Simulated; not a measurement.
Harmonic frequencies (cm⁻¹) at PBE0-D4/def2-TZVP from the program: 28, 65, 126, 169, 202, 246, 282, 461, 550, 579, 720, 791, 806, 828, 892, 921, 2251, 2251.

Each molecule was computed in one conformer, which needn't be the lowest.

Q: Which molecule is it?
A. `[OH][GeH2][SiH](O)Cl`
B. `F[SiH](F)[SiH](Cl)Cl`
C. `F[Si@@H](Cl)[Si@@H](F)Cl`
D. `F[Si](F)(Cl)[SiH2]Cl`

A: C.

Wall times of runs on species here: PBE0-D4/def2-TZVP vibrational analysis (4 runs), 1.7 to 2.7 min each. They ran on 4 threads of various Arm Neoverse and Intel Xeon processors (where recorded). Some shared hosts; development build.
